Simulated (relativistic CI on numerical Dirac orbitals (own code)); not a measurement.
**Pa⁷⁴⁺: computed level list**

Method of calculation: Dirac-Coulomb-Breit CI, KLI orbitals optimised for each configuration, model QED (radiative potential, 1s self-energy scaled to tabulated hydrogen-like ionisation energies), unscaled Slater integrals (own radial code, finite nucleus).

Configuration list (outside the closed core [Ne]): 3s2 3p5, 3s2 3p4 3d, 3s 3p6, 3s 3p5 3d, 3s 3p4 3d2, 3p6 3d, 3s2 3p3 3d 4p, 3s2 3p4 4s, 3s 3p4 3d 4s, 3p6 4s, 3s2 3p4 4p, 3p6 4p, 3s2 3p4 4d, 3s2 3p4 4f, 3s 3p5 4s, 3p5 3d 4p, 3s 3p5 4p, 3s 3p5 4d, 3s 3p5 4f, 3s2 3p4 5s, 3s2 3p3 4s 4p, 3s2 3p4 5p, 3s2 3p4 5d, 3s2 3p4 5f, 3s2 3p4 5g, 3s 3p4 4s2, 3s 3p5 5s, 3s 3p5 5p, 3s2 3p3 3d2, 3s2 3p2 3d3, 3s 3p3 3d3, 3s2 3p2 3d2 4s, 3s2 3p2 3d2 4p, 3s2 3p2 3d2 4d, 3p5 3d2, 3p4 3d3, 3p4 3d2 4s, 3p4 3d2 4p, 3p4 3d2 4d, 3s2 3p3 3d 4s, 3s 3p3 3d2 4s, 3s2 3p2 3d 4s2, 3s2 3p2 3d 4s 4p, 3s2 3p2 3d 4s 4d, 3p5 3d 4s, 3p4 3d 4s2, 3p4 3d 4s 4p, 3p4 3d 4s 4d, 3s2 3p3 4s2, 3s 3p3 3d 4s2, 3s2 3p2 4s2 4p, 3s2 3p2 4s2 4d, 3s2 3p3 4p2, 3s2 3p2 3d 4p2, 3s 3p3 3d 4p2, 3s2 3p2 4s 4p2, 3s2 3p2 4p3, 3s2 3p2 4p2 4d. Double excitations out of closed p, d and f shells are left out; levels of such configurations are missing from the list, as are those of other unlisted configurations, and high levels can miss mixing partners. These lack a partner that the ground configuration has and come out too high: 3s2 3p4 4f, 3s 3p5 4p, 3s 3p5 4d, 3s 3p5 4f, 3s2 3p4 5s.

The lowest level is 3s2 3p5 2P°_3/2, with 99 % of that term; Hund's rules for 3s2 3p5 give 2P° with J = 3/2, in agreement.

```
No.     Configuration  Term     J   E (eV)   %  Next component (%)
  1           3s2 3p5   2P°   3/2     0.00  99                    
  2        3p4(1D) 3d    2D   3/2   308.96  34               34 4D
  3        3p4(3P) 3d    4D   5/2   318.04  33               27 2F
  4        3p4(3P) 3d    4P   1/2   319.04  52               24 2P
  5        3p4(3P) 3d    2F   7/2   320.42  37               29 2G
  6        3p4(1S) 3d    2D   3/2   347.34  64               19 4F
  7        3p4(1D) 3d    2F   7/2   516.90  49               41 4D
  8        3p4(3P) 3d    4F   9/2   518.95  67               32 2G
  9        3p4(3P) 3d    2P   1/2   531.14  62               21 2S
 10        3p4(1S) 3d    2D   5/2   557.84  56               21 4P
 11        3p4(3P) 3d    2P   3/2   566.74  44               33 2D
 12        3p4(3P) 3d    2D   5/2   571.95  62               18 4D
 13  3p3(2P°) 3d2(3F)   4F°   3/2   637.50  28              25 2D°
 14       3s2 3p3 3d2   2F°   5/2   646.38  24              23 4F°
 15  3p3(2P°) 3d2(3F)   4D°   1/2   647.12  48              28 2P°
 16  3p3(2P°) 3d2(3F)   2G°   7/2   647.53  26              21 2F°
 17  3p3(2P°) 3d2(1S)   2P°   3/2   681.37  23              20 2D°
 18  3p3(2P°) 3d2(3F)   4G°   9/2   841.19  33              16 6F°
 19       3s2 3p3 3d2   2F°   7/2   847.76  22              21 4F°
 20  3p3(2P°) 3d2(3F)   4D°   3/2   862.44  34              19 2D°
 21  3p3(2D°) 3d2(3P)   4P°   1/2   862.97  42              22 2S°
 22  3p3(2P°) 3d2(3F)   2F°   5/2   863.13  25              18 4D°
 23  3p3(2P°) 3d2(3P)   4D°   5/2   863.95  27              19 4P°
 24  3p3(2P°) 3d2(1G)   2H°  11/2   864.52  41              32 4G°
 25       3s2 3p3 3d2   2F°   7/2   871.11  30              27 2G°
 26  3p3(2P°) 3d2(1G)   2G°   7/2   886.94  23              20 2F°
 27  3p3(2P°) 3d2(3P)   2D°   5/2   887.47  26              20 4F°
 28  3p3(2P°) 3d2(3P)   2P°   3/2   892.38  23              17 4P°
 29  3p3(2P°) 3d2(1G)   2G°   9/2   895.19  39              25 2H°
 30  3p3(2P°) 3d2(3P)   2D°   3/2   904.07  25              25 4F°
 31  3p3(2P°) 3d2(1G)   2F°   5/2   912.31  46              22 2D°
 32  3p3(2P°) 3d2(3P)   2P°   1/2   915.97  48              36 4D°
 33           3s2 3p5   2P°   1/2   964.42  99   1 3s2 3p3 3d2 2P°
 34   3p2(3P) 3d3(2D)    4F   3/2   987.58  33               25 2D
 35  3p3(2P°) 3d2(3F)   4G°  11/2  1064.67  43              25 2H°
 36  3p3(2P°) 3d2(1D)   2D°   5/2  1076.16  30              22 2F°
 37  3p3(2P°) 3d2(1D)   2F°   7/2  1080.35  31              30 4D°
 38  3p3(2P°) 3d2(3F)   4F°   9/2  1084.45  41              26 2G°
 39  3p3(2P°) 3d2(1D)   2P°   1/2  1101.75  48              21 4D°
 40  3p3(2P°) 3d2(3F)   2F°   7/2  1121.97  33              24 4D°
 41  3p3(2P°) 3d2(3F)   2D°   5/2  1126.00  30              21 2F°
 42  3p3(2P°) 3d2(1S)   2P°   3/2  1126.79  32              22 2D°
 43  3p3(2P°) 3d2(1S)   2P°   3/2  1143.43  32              27 2D°
 44   3p2(1S) 3d3(4F)    4F   5/2  1197.68  33               19 6G
 45   3p2(1S) 3d3(4P)    4P   3/2  1206.00  19               17 4F
 46   3p2(1S) 3d3(2H)    2H   9/2  1211.25  27               23 2G
 47   3p2(1S) 3d3(2G)    2G   7/2  1212.64  26               17 2F
 48   3p2(1S) 3d3(4P)    4P   1/2  1213.80  31               23 2P
 49            3s 3p6    2S   1/2  1232.99  65    12 3s2 3p4 3d 2S
 50   3p2(1S) 3d3(2D)    2D   5/2  1249.81  24               19 2F
 51        3p4(3P) 3d    4D   1/2  1259.38  74               12 2P
 52        3p4(3P) 3d    4F   3/2  1271.77  36               30 4D
 53        3p4(3P) 3d    4F   5/2  1280.45  51               36 2F
 54        3p4(1D) 3d    2G   7/2  1281.45  60               25 2F
 55        3p4(3P) 3d    2D   5/2  1323.71  42               32 2F
 56        3p4(1D) 3d    2P   3/2  1328.67  36               32 2D
 57        3p4(1D) 3d    2P   1/2  1343.04  32        24 3s 3p6 2S
 58   3p2(1S) 3d3(4F)    4F   7/2  1419.75  25               12 4G
 59   3p2(1S) 3d3(4F)    4F   9/2  1426.81  22               18 2H
 60   3p2(3P) 3d3(2D)    4F   3/2  1435.21  22               18 2D
 61   3p2(1S) 3d3(2P)    2P   1/2  1439.22  27               25 4P
 62   3p2(1S) 3d3(4P)    4P   5/2  1439.53  22               18 2D
 63   3p2(1S) 3d3(2H)    2H  11/2  1439.81  38               19 4G
 64   3p2(1S) 3d3(2F)    2F   7/2  1453.76  30               21 2G
 65   3p2(1S) 3d3(2F)    2F   5/2  1455.49  26               21 2D
 66        3p4(3P) 3d    4D   7/2  1470.88  46               37 4F
 67        3p4(3P) 3d    2P   3/2  1483.72  49               21 4P
 68   3p2(1S) 3d3(2D)    2D   3/2  1485.84  37               29 4F
 69        3p4(1D) 3d    2G   9/2  1487.20  67               32 4F
 70        3p4(3P) 3d    2F   5/2  1488.86  46               18 4P
```

Energies count from the lowest computed level; ° marks odd parity. Percentages are summed over parent terms; the parents shown are those of the largest component, closed shells are left out there.

The mean weight of the leading LS term, summed over parents, in these 70 levels is 39 %, and that of the leading jj configuration (from the same eigenvectors) 98 %, so jj coupling describes them better and the LS labels are nominal.

At this charge energies of transitions that change n are usually good to better than 1 %, and those within a shell (Δn = 0) to a few per cent.

LS names give the leading component of a level, which can be under half, so a name can repeat, a term be missing and a line seem to break the LS rules.

Run time: the run behind this took 11 s on one thread of Arm Neoverse V2. The host was shared with other jobs.
